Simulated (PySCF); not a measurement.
C3H9GaO3, SMILES C[O][Ga]([O]C)[O]C (GFN2-xTB optimised geometry):

```
16

Ga    -0.265     0.133     0.000
O     -1.071    -1.452    -0.003
C     -2.411    -1.899    -0.008
H     -2.999    -1.429    -0.801
H     -2.377    -2.977    -0.189
H     -2.896    -1.716     0.954
O      1.491     0.133     0.000
C      2.361    -0.987    -0.009
H      2.981    -0.937    -0.908
H      3.000    -0.934     0.877
H      1.824    -1.939    -0.001
O     -0.922     1.769     0.000
C     -2.244     2.270     0.008
H     -2.335     2.977     0.837
H     -2.433     2.792    -0.934
H     -3.000     1.488     0.134
```

Calculation: PBE0/def2-TZVP run with PySCF.

Q: What are the frontier orbital energies and the dipole moment?

A: HOMO-2 -7.91 eV, HOMO-1 -7.86 eV, HOMO -7.64 eV, LUMO -0.69 eV, LUMO+1 0.33 eV; dipole moment 2.31 D.

On the same geometry PBE/def2-TZVP (PySCF) gives HOMO-2 -6.37 eV, HOMO-1 -6.27 eV, HOMO -6.08 eV, LUMO -1.68 eV, LUMO+1 -0.48 eV; dipole moment 2.15 D.

Meta-Löwdin charges at PBE0/def2-TZVP: Ga1 1.10, O2 -0.59, C3 -0.11, H4 0.10, H5 0.12, H6 0.10, O7 -0.58, C8 -0.11, H9 0.11, H10 0.11, H11 0.10, O12 -0.58, C13 -0.11, H14 0.12, H15 0.11, H16 0.09.
